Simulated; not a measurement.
Task: These are the eigenvalues of the occupied orbitals of an atom or ion with whole-number occupations (hartree). Method: scalar-relativistic Kohn-Sham, LDA (Slater exchange, Perdew-Wang correlation), spin-unpolarised, spherical densities, finite nucleus; Fermi nuclear charge, rms radius of each element as measured or else 0.836 A^(1/3) + 0.57 fm; computed with a radial shooting solver on a logarithmic mesh with Libxc functionals.

1s: -5104.488
2s: -982.7712
2p: -794.1937
3s: -254.1482
3p: -202.6725
3d: -162.8446
4s: -67.70600
4p: -50.93732
4d: -35.78050
4f: -20.34061
5s: -15.83920
5p: -10.45837
5d: -5.29155
6s: -2.57784
6p: -1.31779
5f: -0.61423
7s: -0.41192

Which element is it, and in what charge state? The configuration may be excited.

Result: Z = 99, einsteinium, charge +1: Es+ in [Xe] 4f14 5d10 5f11 6s1 6p6 7s2. The list shows which subshells hold electrons but not how many an open one holds; the 1s level, -5104.5 hartree, gives Z - s = 101.0 by -(Z - s)^2/2, which with screening and relativity narrows Z to a few neighbours, and the depths of the outer levels then fix element, charge and occupations together.

Timing: the run behind this took 0.26 s (wall time) on one thread of Arm Neoverse N1. The host was shared with other jobs, which can slow a run.
